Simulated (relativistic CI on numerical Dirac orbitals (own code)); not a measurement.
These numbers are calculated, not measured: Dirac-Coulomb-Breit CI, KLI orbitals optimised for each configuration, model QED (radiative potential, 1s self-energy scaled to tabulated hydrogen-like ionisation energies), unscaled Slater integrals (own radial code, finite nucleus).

The strongest absorption lines from the ground level of an ion, among the configurations computed and to levels below about 469 eV (vacuum wavelength in Å, gf): 26.596 (0.019), 26.603 (0.11), 27.110 (6.9), 27.122 (0.11), 27.528 (0.028), 27.882 (0.0077), 28.109 (0.039), 28.280 (1).

Q: Which ion is it?
A. Db⁴⁹⁺
B. Mt⁵³⁺
C. Bk⁴¹⁺
D. Nh⁵⁷⁺

A: A. Db⁴⁹⁺ has 56 electrons and the ground level 4s2.4p6.4d10.4f10 5I_8; the strongest line goes to 4s2.4p6.4d9.4f11 5I°_8. The pattern of lines fixes the number of electrons, and along that sequence the line energies rise steadily with the charge (about as its square where n changes within one kind of shell, about linearly where n is kept but much faster in heavy ions where fine structure, which grows about as Z⁴, sets the gap, and irregularly where shells cross), which fixes Z. Configurations outside the model, such as inner-shell arrays, can give stronger lines. At this charge energies of transitions that change n are usually good to better than 1 %, and those within a shell (Δn = 0) to a few per cent.

LS names give the leading component of a level, which can be under half, so a name can repeat, a term be missing and a line seem to break the LS rules.

Timing: the calculation behind this took 1.3 s (wall time) on one thread (processor not recorded).
